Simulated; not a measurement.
Values are calculated unless marked as measured or tabulated.
All-electron atom: the dubnium ion Db2+ in [Rn] 5f14 6d2 7s1. Code: a radial shooting solver on a logarithmic mesh with Libxc functionals. Model: scalar-relativistic Kohn-Sham, LDA (Slater exchange, Perdew-Wang correlation), spin-unpolarised, spherical densities, point nucleus.

Local quantities along the radius. ELF = 1/(1 + alpha^2) is the electron localisation function; alpha = (tau - tau_W)/tau_unif compares the Pauli kinetic energy density with that of the uniform gas; 4 pi r^2 rho is in e/bohr; s = |grad rho|/(2 (3 pi^2)^(1/3) rho^(4/3)) is the reduced gradient. tau is taken from the large components.

r (bohr)	ELF	alpha	4 pi r^2 rho	s
0.001039	1.000	0.01885	49.20	0.9566
0.001419	0.999	0.02430	67.54	0.8445
0.001939	0.999	0.03305	89.92	0.7685
0.002648	0.998	0.04821	114.8	0.7245
0.003618	0.994	0.07697	138.7	0.7103
0.004943	0.981	0.1376	155.7	0.7243
0.006753	0.928	0.2789	159.8	0.7589
0.009152	0.733	0.6038	150.3	0.7780
0.0125	0.414	1.189	137.6	0.6800
0.01708	0.350	1.362	143.6	0.4220
0.02334	0.580	0.8510	179.1	0.2835
0.03188	0.750	0.5781	213.4	0.3519
0.04355	0.627	0.7716	200.4	0.4694
0.0595	0.353	1.354	170.6	0.3692
0.08129	0.545	0.9136	195.8	0.1957
0.111	0.687	0.6756	205.4	0.3440
0.1505	0.371	1.302	149.2	0.3912
0.2056	0.529	0.9444	153.2	0.1598
0.2809	0.693	0.6659	143.1	0.3766
0.3837	0.319	1.460	72.59	0.4917
0.5243	0.552	0.9014	61.58	0.2223
0.7162	0.592	0.8295	49.87	0.4010
0.9785	0.465	1.072	27.90	0.4965
1.337	0.506	0.9884	14.26	0.6332
1.826	0.360	1.333	5.580	0.9402
2.475	0.196	2.023	1.927	1.224
3.381	0.169	2.216	0.5837	1.959
4.619	0.050	4.349	0.09164	4.802
6.311	0.002	24.80	0.004440	17.34

On this mesh the ELF has minima near r = 0.015, 0.059, 0.18, 0.38 bohr, which separate the shells, and maxima near 0.032 (0.75), 0.11 (0.69), 0.28 (0.69), 0.61 (0.64), 1.3 (0.51).

Self-consistent cycle (total energy in hartree, residual of the potential): 1: -39477.24403, 3e+01; 2: -39499.29945, 1e+01; 3: -39500.79560, 2e+00; 4: -39499.65237, 7e-01; 5: -39499.74640, 1e-01; 6: -39499.74723, 2e-02; 7: -39499.74858, 1e-02; 8: -39499.74861, 1e-03; 9: -39499.74862, 2e-04; 10: -39499.74862, 4e-05; 11: -39499.74862, 4e-06; 12: -39499.74862, 2e-07; 13: -39499.74862, 9e-08; 14: -39499.74862, 1e-08.

The calculation behind this needed 0.21 s (wall time) on one thread of Arm Neoverse V2. The host was shared, so the time is rough.
